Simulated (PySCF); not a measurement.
# How the electrostatic solvation energy scales with the dielectric constant

System: H5FGeSSi (SMILES F[SiH2][S][GeH3]), singlet, geometry from GFN2-xTB. Level: PBE/6-31G (PySCF). Sums are taken with unrounded values, so a last digit can differ.

IEF-PCM at a fixed geometry gives E(solvent) - E(gas) = -3.72 kcal/mol in dimethylsulfoxide (ε = 46.826). Other solvents: methanol (ε = 32.613), 2-propanol (ε = 19.264), tetrahydrofuran (ε = 7.4257), toluene (ε = 2.3741).

Estimate the other solvents by scaling with f(ε) = (ε - 1)/(2ε + 1) (Onsager, for a dipole).

f = 0.4842 for dimethylsulfoxide; each estimate is -3.72 × f(ε)/0.4842.
| solvent | f(ε) | estimate (kcal/mol) | IEF-PCM run (kcal/mol) |
|---|---|---|---|
| methanol | 0.4774 | -3.67 | -3.67 |
| 2-propanol | 0.4621 | -3.55 | -3.54 |
| tetrahydrofuran | 0.4054 | -3.12 | -3.07 |
| toluene | 0.2390 | -1.84 | -1.76 |
The scaling leaves out higher multipoles, the cavity's shape and the solute's polarisation. Cavity and dispersion terms are in neither column.
